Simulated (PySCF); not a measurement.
PySCF input (CCSD(T)/cc-pVDZ):

```python
from pyscf import gto, scf, mp, cc as ccmod

mol = gto.M(
    atom='''
    Si   -0.11768637   -0.23258415   -0.42092870
    Cl    2.20991103    0.08069754    0.41486555
    Cl   -2.14588497    0.04289548    0.01045670
    H     0.45605235    0.93973109    0.48026969
    H     0.10311367    0.21536551   -1.81774620
    ''',
    basis='cc-pvdz',
    charge=0,
    spin=2,
    verbose=4,
)

mf = scf.UHF(mol)
mf.conv_tol = 1e-10
mf.max_cycle = 100
mf.kernel()
mo, _, stable, _ = mf.stability(return_status=True)
if not stable:
    mf.kernel(mf.make_rdm1(mo, mf.mo_occ))
mp2 = mp.MP2(mf, frozen=15).run()
cc = ccmod.CCSD(mf, frozen=15)
cc.max_cycle = 100
cc.kernel()
et = cc.ccsd_t()
print(f'E(CCSD(T)) = {cc.e_tot + et:.9f}')
```

End of the output:

```
Extra cycle  E= -1209.04662851428  delta_E= -8.19e-12  |g|= 1.51e-06  |ddm|= 3.59e-06
converged SCF energy = -1209.04662851428  <S^2> = 2.017082  2S+1 = 3.0113664
uhf_internal: lowest eigs of H = [0.13963126 0.14390177 0.26941193]
<class 'pyscf.scf.uhf.UHF'> wavefunction is stable in the internal stability analysis

******** <class 'pyscf.mp.ump2.UMP2'> ********
nocc = (np.int64(11), np.int64(9)), nmo = (49, 49)
frozen orbitals 15
E(UMP2) = -1209.3979138718  E_corr = -0.351285357523896
E(SCS-UMP2) = -1209.39079539722  E_corr = -0.344166882943464
E_corr(same-spin) = -0.089279476252167
E_corr(oppo-spin) = -0.262005881271729

******** <class 'pyscf.cc.uccsd.UCCSD'> ********
CC2 = 0
CCSD nocc = (np.int64(11), np.int64(9)), nmo = (49, 49)
frozen orbitals 15
max_cycle = 100
direct = 0
conv_tol = 1e-07
conv_tol_normt = 1e-06
diis_space = 6
diis_start_cycle = 0
diis_start_energy_diff = 1e+09
Init t2, MP2 energy = -0.351285354296871
Init E_corr(UCCSD) = -0.351285354300481
cycle = 1  E_corr(UCCSD) = -0.382441059245808  dE = -0.0311557049  norm(t1,t2) = 0.0788441
cycle = 2  E_corr(UCCSD) = -0.390877076971632  dE = -0.00843601773  norm(t1,t2) = 0.0280335
cycle = 3  E_corr(UCCSD) = -0.393949901463874  dE = -0.00307282449  norm(t1,t2) = 0.0176577
cycle = 4  E_corr(UCCSD) = -0.395382062902585  dE = -0.00143216144  norm(t1,t2) = 0.00794447
cycle = 5  E_corr(UCCSD) = -0.395144885596812  dE = 0.000237177306  norm(t1,t2) = 0.00473118
cycle = 6  E_corr(UCCSD) = -0.3951484161629  dE = -3.53056609e-06  norm(t1,t2) = 0.00145841
cycle = 7  E_corr(UCCSD) = -0.395199615443825  dE = -5.11992809e-05  norm(t1,t2) = 0.000697339
cycle = 8  E_corr(UCCSD) = -0.395201097430697  dE = -1.48198687e-06  norm(t1,t2) = 0.000237161
cycle = 9  E_corr(UCCSD) = -0.395198018642614  dE = 3.07878808e-06  norm(t1,t2) = 0.00014516
cycle = 10  E_corr(UCCSD) = -0.395196581814335  dE = 1.43682828e-06  norm(t1,t2) = 6.01773e-05
cycle = 11  E_corr(UCCSD) = -0.395195818626511  dE = 7.63187824e-07  norm(t1,t2) = 3.84215e-05
cycle = 12  E_corr(UCCSD) = -0.39519559131258  dE = 2.2731393e-07  norm(t1,t2) = 2.45962e-05
cycle = 13  E_corr(UCCSD) = -0.395195439326605  dE = 1.51985975e-07  norm(t1,t2) = 1.63689e-05
cycle = 14  E_corr(UCCSD) = -0.395195329369987  dE = 1.09956618e-07  norm(t1,t2) = 9.91989e-06
cycle = 15  E_corr(UCCSD) = -0.395195380784218  dE = -5.14142307e-08  norm(t1,t2) = 4.86408e-06
cycle = 16  E_corr(UCCSD) = -0.395195409729711  dE = -2.89454926e-08  norm(t1,t2) = 2.00998e-06
cycle = 17  E_corr(UCCSD) = -0.395195432711028  dE = -2.29813171e-08  norm(t1,t2) = 1.104e-06
cycle = 18  E_corr(UCCSD) = -0.395195435086116  dE = -2.37508796e-09  norm(t1,t2) = 5.94672e-07
UCCSD converged
E(UCCSD) = -1209.441823949365  E_corr = -0.3951954350861156
UCCSD(T) correction = -0.00940881087678658
E(CCSD(T)) = -1209.451232760
```
